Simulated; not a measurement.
A geometry optimisation was started from the structure below. B4Si2, start arrangement: planar triangle, atoms in the order B-Si-B-B-Si-B.

```xyz
6

B     -1.8953    -1.0961     0.0000
Si     0.0000    -1.0961     0.0000
B      1.8953    -1.0961     0.0000
B      0.9477     0.5528     0.0000
Si     0.0000     2.1828     0.0000
B     -0.9477     0.5528     0.0000
```
Charge 0, spin multiplicity 1.

The numbers are results of B3LYP (VWN5)-D3(BJ)/def2-TZVP, restricted, not measurements.

After 14 energy evaluations the energy has fallen by 2.52 eV and the network of the start is kept, and the end is three-dimensional, 9 bonds (2 B with 2 neighbours, 2 B with 4 neighbours, 1 Si with 2 neighbours, 1 Si with 4 neighbours). The end point (Cs): first-order saddle, 78i cm⁻¹. The lowest imaginary mode moves mainly B4, B6, B3, B1.
Displaced along the imaginary mode, the structure relaxes by a further 3.03 eV and now the atoms rearrange to a network that is planar, 9 bonds (2 B with 3 neighbours, 2 B with 4 neighbours, 2 Si with 2 neighbours). No longer counted as bonds: Si2–B4 (2.10 → 3.60 Å), Si2–B6 (2.10 → 3.20 Å). Newly counted as bonds: B1–B3 (3.42 → 1.73 Å), B3–B6 (3.03 → 1.73 Å). The end point (C2h): minimum.

Final geometry:
```xyz
6

B     -1.0872    -0.8669    -0.1922
Si    -0.0502    -2.5184    -0.3489
B      0.6121    -0.5981    -0.0396
B      1.0612     0.8670     0.1918
Si     0.0241     2.5185     0.3488
B     -0.6382     0.5981     0.0402
```

The multiplicity was held at 1; other spin states were not compared, and one may lie lower. At the first point: The run left the plane of its flat start without a push: numerical noise or an electronic solution of lower symmetry broke it. Bonds are judged by distance (1.2 times the sum of covalent radii, 1.32 for bridging hydrogen, 1.5 where pieces are held stiffly; atoms across a flat four-ring of two O, N, S or halogen bridges, and doubly bridged s-block atoms, are not joined).
